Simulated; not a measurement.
trans-Fe(MeOH)2(hfac)2 (C₁₂H₁₀F₁₂FeO₆), 41 atoms. Hardware: 2 threads of AMD EPYC 7R13 on a shared host and a share (18 GiB) of an NVIDIA H100 80GB HBM3.

Correlated methods freeze 35 core orbitals; core or outer-core shells of Fe are correlated, in sets that lack core-valence functions. Single mean-field runs in def2-SVP are fitted with def2-universal-jkfit.

(1) How many basis functions does each of these runs have, and roughly what does it cost? PBE-D4/def2-SVP, charge 0 quintet, relaxation, 24 steps; LC-ωPBE (ω = 0.20 bohr⁻¹)/def2-SVP, charge 0 quintet, energy, from earlier orbitals; LC-ωPBE (ω = 0.30 bohr⁻¹)/def2-SVP, charge 0 quintet, energy, from earlier orbitals; r2SCAN0-D4/def2-SVP, charge 1 sextet at the geometry of the charge 0 quintet, energy, from earlier orbitals; PBE-D4/def2-SVP, charge 0 singlet, energy with a search over starts; B3LYP-D4/def2-SVP, charge 0 singlet, energy, from earlier orbitals; LC-ωPBE (ω = 0.15 bohr⁻¹)/def2-SVP, charge 0 singlet, energy, from earlier orbitals; PBE-D4/def2-SVP, charge 1 quartet at the geometry of the charge 0 quintet, energy, from earlier orbitals; RPA@PBE/def2-SVP, charge 0 singlet, energy, from earlier orbitals; LC-ωPBE (ω = 0.15 bohr⁻¹)/def2-SVP, charge 1 sextet at the geometry of the charge 0 quintet, energy, from earlier orbitals; MP2/def2-SVP, charge 0 triplet, energy, from earlier orbitals; LC-ωPBE (ω = 0.10 bohr⁻¹)/def2-SVP, charge 0 singlet, energy, from earlier orbitals.

Results:

(1) Other jobs shared the machine, so times can vary by a factor of up to 3.

```tsv
run	functions	fitting or Cholesky vectors	wall time	peak host memory (GiB)
PBE-D4/def2-SVP, charge 0 singlet, energy with a search over starts	501	2730	9.5 s	1
B3LYP-D4/def2-SVP, charge 0 singlet, energy, from earlier orbitals	501	2730	11 s	0.99
r2SCAN0-D4/def2-SVP, charge 1 sextet at the geometry of the charge 0 quintet, energy, from earlier orbitals	501	2730	15 s	1.4
LC-ωPBE (ω = 0.10 bohr⁻¹)/def2-SVP, charge 0 singlet, energy, from earlier orbitals	501	2730	16 s	1.1
LC-ωPBE (ω = 0.15 bohr⁻¹)/def2-SVP, charge 0 singlet, energy, from earlier orbitals	501	2730	16 s	1.1
LC-ωPBE (ω = 0.15 bohr⁻¹)/def2-SVP, charge 1 sextet at the geometry of the charge 0 quintet, energy, from earlier orbitals	501	2730	17 s	1.2
LC-ωPBE (ω = 0.30 bohr⁻¹)/def2-SVP, charge 0 quintet, energy, from earlier orbitals	501	2730	21 s	1.2
LC-ωPBE (ω = 0.20 bohr⁻¹)/def2-SVP, charge 0 quintet, energy, from earlier orbitals	501	2730	25 s	1.2
MP2/def2-SVP, charge 0 triplet, energy, from earlier orbitals	501	4938	26 s	1.2
PBE-D4/def2-SVP, charge 1 quartet at the geometry of the charge 0 quintet, energy, from earlier orbitals	501	2730	28 s	1.2
RPA@PBE/def2-SVP, charge 0 singlet, energy, from earlier orbitals	501	4935	67 s	2.9
PBE-D4/def2-SVP, charge 0 quintet, relaxation, 24 steps	501	2730	3.4 min	1.1
```
